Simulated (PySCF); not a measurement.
$^{31}$P chemical shifts

Calculated, not measured (PySCF 2.14): structure optimised with GFN2-xTB, shielding tensors at PBE0/pcSseg-1 (GIAO). Gas phase, no relativistic terms, single conformer, one averaged value for each set of equivalent atoms.

Shieldings were converted by a linear fit to measured shifts: $^{31}$P: δ = 270.09 − 0.828σ (rms 18.1 ppm, 64 shifts vs H3PO4, solution or neat liquid). A few per cent of atoms miss by over 2 rms, more outside the fitted compound classes.

Task: Give the $^{31}$P shifts of `C=CC[P@@](C)(P)=S`, `C[C@@H]1[C@@H](C)P1(P)=S`.

Result: 
```json
{"compound": "[CH2:1]=[CH:2][CH2:3][P@@:4]([CH3:5])([PH2:6])=[S:7]", "environment": "P4: phosphorus bonded to 2 C, P, S", "δ (ppm)": "24.6"}
{"compound": "[CH2:1]=[CH:2][CH2:3][P@@:4]([CH3:5])([PH2:6])=[S:7]", "environment": "P6: phosphorus bonded to P, 2 H", "δ (ppm)": "-103.1"}
{"compound": "[CH3:1][C@@H:2]1[C@@H:3]([CH3:4])[P:5]1([PH2:6])=[S:7]", "environment": "P5: phosphorus bonded to 2 C, P, S, in a 3-membered ring", "δ (ppm)": "-63.7"}
{"compound": "[CH3:1][C@@H:2]1[C@@H:3]([CH3:4])[P:5]1([PH2:6])=[S:7]", "environment": "P6: phosphorus bonded to P, 2 H", "δ (ppm)": "-121.1"}
```

Task: Match the shifts 141.0, 31.6, -72.3, -244.0 ppm to `O=C(CC[SiH3])C[SiH2]P`, `CN(C)C#P`, `C/C(F)=P\CC#N`, `Cc1c[nH]c(F)p1`.

Result: 141.0: C/C(F)=P\CC#N (phosphorus bonded to 2 C); 31.6: Cc1c[nH]c(F)p1 (phosphorus bonded to 2 C, in a 5-membered ring); -72.3: CN(C)C#P (phosphorus bonded to C); -244.0: O=C(CC[SiH3])C[SiH2]P (phosphorus bonded to Si, 2 H).

Run times: 6 timed runs behind this (PBE0/pcSseg-1 NMR shielding; inputs of 11 to 21 atoms) took 30 to 91 s of wall time each (median 41 s), on one thread of Arm Neoverse N1 or Arm Neoverse V1 (where recorded). Some hosts were shared with other jobs.
